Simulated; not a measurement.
Reaction (formal exchange of groups at the Si–Si bond): `B[SiH2][SiH](C)Cl` + `C[SiH2]N` → `B[SiH2][SiH](C)N` + `C[SiH2]Cl`

Isolated molecules relaxed with PBE0-D4/def2-TZVP; ΔE leaves out vibrations. CBS: MP2 limit from def2 TZ/QZ plus the TZ coupled-cluster correction, frozen cores. DFT in def2-TZVPP. Each species was taken in one conformer, which may not be the lowest. Close contacts that the SMILES don't draw, and that count in the energies: Cl···B 2.25 Å in `B[SiH2][SiH](C)Cl`.

CCSD(T)/CBS gives -4.9 kJ/mol.

Q: Another level gave -5.6 kJ/mol. Which?
A. PBE0-D4/def2-TZVPP
B. CCSD(T)/def2-TZVPP
C. CCSD/def2-TZVPP
D. HF/def2-TZVPP

A: B. CCSD(T)/def2-TZVPP -5.6, PBE0-D4 1.5, CCSD/def2-TZVPP -11.2, HF/def2-TZVPP -38.7 kJ/mol.

Largest T1 diagnostic among the species: 0.014.

In def2-TZVPP, CCSD(T) changes the Hartree–Fock value by +33.1 kJ/mol (the triples alone add +5.6 kJ/mol) and MP2 changes it by +39.4 kJ/mol. The D4 term adds +4.9 kJ/mol with B3LYP and +2.1 kJ/mol with PBE0; it sums over pairs of atoms, weighted by their polarisabilities, and B3LYP, whose exchange is more repulsive, gets the larger term.

B3LYP here is the variant with VWN-RPA as its local correlation; programs differ in this.

CCSD(T)/CBS has its own doubt, a few kJ/mol and more with outer-core shells, so smaller differences from it don't rank the levels.

Wall-clock times of runs on species here (8 to 15 atoms): PBE0-D4/def2-TZVPP single point (4 runs), 1.6 to 5.5 s each; CCSD(T)/def2-TZVPP single point (4 runs), 33 s to 4.7 min each. They ran on 2 to 4 threads of AMD EPYC 9R45 or Arm Neoverse V2 (where recorded). Some hosts were shared, and the program was a development build.
